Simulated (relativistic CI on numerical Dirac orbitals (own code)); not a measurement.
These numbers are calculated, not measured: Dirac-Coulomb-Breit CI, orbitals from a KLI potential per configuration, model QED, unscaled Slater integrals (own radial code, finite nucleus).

The strongest absorption lines from the ground level of an ion, among the configurations computed and to levels below about 863 eV (vacuum wavelength in Å, gf): 25.179 (0.26), 25.434 (2.9), 25.599 (2.9), 26.640 (2.6), 28.345 (1.2), 29.279 (0.32), 29.467 (0.3), 29.823 (0.58).

(1) Which ion is it?
A. Db⁶⁷⁺
B. Db⁶⁹⁺
C. Db⁶⁵⁺
D. Ts⁷⁹⁺

## Answers

(1) A. Db⁶⁷⁺ has 38 electrons and the ground level 4s2 4p6 4d2 3F_2; the strongest line goes to 4s2 4p6 4d 4f 3G°_3. The pattern of lines fixes the number of electrons, and along that sequence the line energies rise steadily with the charge (about as its square where n changes within one kind of shell, about linearly where n is kept but much faster in heavy ions where fine structure, which grows about as Z⁴, sets the gap, and irregularly where shells cross), which fixes Z. Configurations outside the model, such as inner-shell arrays, can give stronger lines. At this charge energies of transitions that change n are usually good to better than 1 %, and those within a shell (Δn = 0) to a few per cent.

LS names give the leading component of a level, which can be under half, so a name can repeat, a term be missing and a line seem to break the LS rules.

The calculation behind this took 1.4 s (wall time) on one thread of Arm Neoverse V1. The host was shared with other jobs, which can slow a run.
